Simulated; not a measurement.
## Ligand exchange: GaH2(CH3) + C4H11N → GaH(CH3)(NH2) + C4H10

Gas-phase species: GaH2(CH3), singlet; C4H11N (tert-butylamine) `CC(C)(C)N`, singlet; GaH(CH3)(NH2), singlet; C4H10 (isobutane) `CC(C)C`, singlet. The partners trade H for NH2: Ga–H and C–NH2 bonds give way to Ga–NH2 and C–H.

Shapes, held fixed at every level: PBE0-D4/def2-TZVP. Flexible molecules stand in one conformer, not always the lowest. Programs: an electronic-structure code. Electronic energies: no zero-point or thermal term.

| level | kind | ΔE (kJ/mol) | less CCSD(T)/def2-TZVPP |
| --- | --- | --- | --- |
| HF/def2-TZVPP | Hartree–Fock | -114.4 | -0.4 |
| PBE-D4/def2-TZVPP | GGA | -111.7 | +2.3 |
| PBE0-D4/def2-TZVPP | global hybrid | -110.5 | +3.5 |
| r2SCAN0-D4/def2-TZVPP | global hybrid | -113.4 | +0.6 |
| B2PLYP/def2-TZVPP | double hybrid | -119.8 | -5.8 |
| MP2/def2-SVP | perturbation theory | -109.4 | +4.6 |
| CCSD(T)/def2-TZVPP | coupled cluster or CI | -114.0 | 0.0 |

The highest level, CCSD(T)/def2-TZVPP, gives ΔE = -114.0 kJ/mol; the levels span -119.8 to -109.4. The column of differences is taken from that level and isn't an error. No measured value is set beside it here. Relativity is left out for Ga. Outer-core shells of Ga are correlated, in sets that cover them unevenly.

Timing: 27 timed runs behind this (inputs of 7 to 16 atoms) took 1.4 s to 10 min of wall time each (median 4.6 s), on 2 to 4 threads of Intel Xeon 6975P-C (where recorded). Some hosts were shared, and the program was a development build.
